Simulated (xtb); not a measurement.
Someone meant to run GFN2-xTB with ALPB(water) run with xtb on Cl2Ni (SMILES [Cl][Ni][Cl]), triplet, at a GFN2-xTB geometry (such geometries of metal compounds can be far from the true shape).

The xtb input:
```
$ xtb mol.xyz --gfn 2 --chrg 0 --uhf 2 --alpb water --json

# file mol.xyz
3

Ni    0.00000000    0.00000000    0.00000000
Cl    0.00000000    0.00000000    1.93482584
Cl    0.00000000    0.00000000   -0.29022388
```

What the program printed (banner, timings and long lists left out):

```
   ID    Z sym.   atoms
    1   28 Ni     1
    2   17 Cl     2, 3

           -------------------------------------------------
          |                Calculation Setup                |
           -------------------------------------------------

           -------------------------------------------------
          |                 G F N 2 - x T B                 |
           -------------------------------------------------

      * Solvation model:               ALPB
        Solvent                        water
        Parameter file                 internal GFN2-xTB/ALPB
        Dielectric constant                8.0200E+01
        Reference state                gsolv [1 M gas/solution]
        Free energy shift                  1.0808E-03 Eh       6.7819E-01 kcal/mol
        Temperature                        2.9815E+02 K
        Density                            1.0000E+00 kg/L
        Solvent mass                       1.8000E+01 g/mol
        Interaction kernel             P16
        Born radius scaling (c1)           1.4744E+00
        Born radii integrator          GBOBC
        Born offset                        0.0000E+00 a0       0.0000E+00 AA
        H-bond correction              true
        Ion screening                  false
        Surface tension                    1.0000E-05 Eh       1.5569E+01 dyn/cm
        Grid points                               230 per atom

          ...................................................
          :                      SETUP                      :
          :.................................................:
          :  # basis functions                  30          :
          :  # atomic orbitals                  27          :
          :  # shells                            9          :
          :  # electrons                        24          :
          :  max. iterations                   250          :
          :  Hamiltonian                  GFN2-xTB          :
          :  restarted?                      false          :
          :  GBSA solvation                   true          :
          :  PC potential                    false          :
          :  electronic temp.          300.0000000     K    :
          :  accuracy                    1.0000000          :
          :  -> integral cutoff          0.2500000E+02      :
          :  -> integral neglect         0.1000000E-07      :
          :  -> SCF convergence          0.1000000E-05 Eh   :
[...]
        21                          1.0865336              29.5661
        22                          1.7502577              47.6269
        23                          2.6841036              73.0382
        24                          2.8005332              76.2064
       ...                                ...                  ...
        27                          5.6125442             152.7251
      -------------------------------------------------------------
                  HL-Gap            0.0532667 Eh            1.4495 eV
             Fermi-level            0.0306979 Eh            0.8353 eV

     #   Z          covCN         q      C6AA      α(0)
     1  28 Ni       1.615    12.853    62.758    16.346
     2  17 Cl       1.740    -0.883   130.814    17.498
     3  17 Cl       1.742   -11.969 19591.578   214.143

 Mol. C6AA /au·bohr⁶  :      25318.460908
 Mol. C8AA /au·bohr⁸  :    1099595.643775
 Mol. α(0) /au        :        247.986783

Wiberg/Mayer (AO) data.
largest (>0.10) Wiberg bond orders for each atom

 ---------------------------------------------------------------------------
     #   Z sym  total        # sym  WBO       # sym  WBO       # sym  WBO
 ---------------------------------------------------------------------------
     1  28 Ni  -8.759 --     2 Cl   0.352
     2  17 Cl   0.473 --     1 Ni   0.352     3 Cl   0.120
     3  17 Cl  -8.991 --     2 Cl   0.120
 ---------------------------------------------------------------------------

Topologies differ in total number of bonds
Writing topology from bond orders to xtbtopo.mol

molecular dipole:
                 x           y           z       tot (Debye)
 q only:        0.000       0.000       3.334
   full:       -0.000      -0.000       2.301       5.849
molecular quadrupole (traceless):
                xx          xy          yy          xz          yz          zz
 q only:        7.705       0.000       7.705       0.000       0.000     -15.410
  q+dip:       18.448       0.000      18.448      -0.000      -0.000     -36.897
   full:       16.924       0.000      16.924      -0.000      -0.000     -33.848

           -------------------------------------------------
          | TOTAL ENERGY              161.695674095718 Eh   |
          | GRADIENT NORM             817.214697325270 Eh/α |
          | HOMO-LUMO GAP               1.449461195753 eV   |
           -------------------------------------------------

normal termination of xtb
```

Question: Find the mistake and give the fix.

Answer: Atom 3 was placed far too close to atom 1. The run ends without an error, but with the wrong result: 161.69567 Eh against -13.89051 Eh for the correct input (175.59 Eh). Signs: gap 1.45 eV in place of 11.06 eV; gradient norm 817.215 Eh/bohr in place of 0.000 Eh/bohr. Mend: move it back to a bonding distance.
```diff
-Cl    0.00000000    0.00000000   -0.29022388
+Cl    -0.00000000    -0.00000000    -1.93482584
```
